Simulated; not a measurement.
Results of a calculation; reference values are marked as such.
Species: Cl1.5+. Configuration: [Ne] 3s2 3p(up 2.5, down 1) (fractional occupations, a model configuration). Code: a radial shooting solver on a logarithmic mesh with Libxc functionals. Model: non-relativistic Kohn-Sham, PBE, spin-polarised, spherical densities, point nucleus.

Normalised radial functions P(r) = r R(r), r in bohr:

```
   r/bohr * 2p down, o 3s up (the largest magnitude, 1.51, reaches the edge; | marks zero, & curves that meet)
  0.00424                             *o
 0.006078                             *o
 0.008711                             * o
  0.01249                             * o
   0.0179                             |* o
  0.02565                             |*  o
  0.03677                             |  *o
   0.0527                             |   o*
  0.07554                             |  o     *
   0.1083                             |o            *
   0.1552                          o  |                   *
   0.2224                      o      |                        *
   0.3188                     o       |                          *
    0.457                         o   |                      *
    0.655                             |   o          *
   0.9388                             |     *      o
    1.346                             | *             o
    1.929                             *          o
    2.765                             *   o
    3.963                             *o
     5.68                             &
```

2p down: eigenvalue -211.44 eV, 0 radial nodes, <r> = 0.407 bohr, 90 % of the charge inside 0.676 bohr. 3s up: eigenvalue -38.954 eV, 2 radial nodes at r = 0.122, 0.556 bohr, <r> = 1.47 bohr, 90 % of the charge inside 2.20 bohr.

Cost: the run behind this took 0.1 s of wall time on one thread (processor not recorded).
